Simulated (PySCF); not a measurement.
# Relativistic terms along the 4-electron series

Hartree-Fock calculated with PySCF 2.14 for the closed shells 1s1/2, 2s1/2, each ion in its own even-tempered s, p basis with a Gaussian nucleus. DC is four-component Dirac-Coulomb; Gaunt and Breit enter at first order (for levels, after relaxing the spinors in their mean field); X2C-1e keeps the bare 1/r₁₂; QED is absent.

Interval 2p3/2 − 2p1/2 (empty levels) in eV:

```csv
ion,bare X2C-1e,screened X2C-1e,DC,DC+Breit,bare/DC+Breit,screened/DC+Breit
O⁴⁺,0.07173,0.05378,0.05483,0.04783,1.500,1.124
Ca¹⁶⁺,5.321,4.785,4.846,4.636,1.148,1.032
Ga²⁷⁺,35.27,32.96,33.26,32.35,1.090,1.019
Xe⁵⁰⁺,379.2,364.5,367.0,361.1,1.050,1.009
Tb⁶¹⁺,852.4,824.0,829.5,818.2,1.042,1.007
Os⁷²⁺,1718,1667,1679,1659,1.036,1.005
Ra⁸⁴⁺,3405,3313,3337,3301,1.031,1.003
Lr⁹⁹⁺,7464,7272,7338,7265,1.027,1.001
```

Problem. Estimate the missing row, Tc³⁹⁺.

Solution. The calculation gives bare X2C-1e 142.5; screened X2C-1e 135.7; DC 136.7; DC+Breit 134.0; bare/DC+Breit 1.064; screened/DC+Breit 1.013.

The bare one-electron operator overshoots most at low Z (ratio 1.50 for O⁴⁺, 1.03 for Lr⁹⁹⁺), because the two-electron spin-orbit terms, set mainly by the inner electrons, fall against the nuclear term as σ/Z; here (ratio − 1) × Z is 4.0 for the first ion and 2.8 for the last. From Z = 20 to 103 the DC+Breit interval grows as Z to the power 4.49.

Run times: 9 timed runs behind this took 58 s to 2.9 min of wall time each (median 1.7 min), on one thread of various Arm Neoverse and Intel Xeon processors. The hosts were shared with other jobs.
